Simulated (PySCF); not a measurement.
**From computed data to an observable: chemical shift, span and skew from a shielding tensor**

Ga(H)(F)2(HOMe) (CH5F2GaO), SMILES CO.[F][GaH][F] (of its parts, which are bonded in the computed structure), neutral, multiplicity 1. Atoms are numbered in the order given.

```xyz
10

Ga     0.3993    -0.5489     0.2921
H      1.2561    -1.7383    -0.1975
F      1.1071     0.8340     1.1621
F     -1.3032    -0.7411     0.7246
C     -1.2834     1.0491    -1.6881
O      0.0416     0.8454    -1.1936
H     -2.0113     1.0690    -0.8654
H     -1.5130     0.2032    -2.3471
H     -1.3182     1.9781    -2.2740
H      0.3408     1.6114    -0.6736
```

Coordinates come from a PBE0-D3(BJ)/def2-SVP optimisation. The structure was generated by enumeration; whether it is a known compound was not checked.

GIAO shieldings from PBE/pcSseg-1 (PySCF), non-relativistic, no solvent. The symmetric part of the tensor of C5 has the principal values 96.1, 101.2, 179.0 ppm. The same nucleus in TMS has σ = 182.0 ppm at this level (PySCF, at its B3LYP-D3(BJ)/def2-TZVP geometry).

### Question
Work out the isotropic shielding, the ¹³C shift against TMS, the span and the skew.

### Answer

σ(iso) = (σ11 + σ22 + σ33)/3 = 125.4 ppm. δ = σ(ref) − σ(iso) = 182.0 − (125.4) = 56.6 ppm.
Span Ω = σ33 − σ11 = 82.9 ppm. Skew κ = 3(σ(iso) − σ22)/Ω = 0.88. Tumbling in solution averages the tensor to δ; in a static solid the shielding alone would spread this spin-1/2 line over Ω.
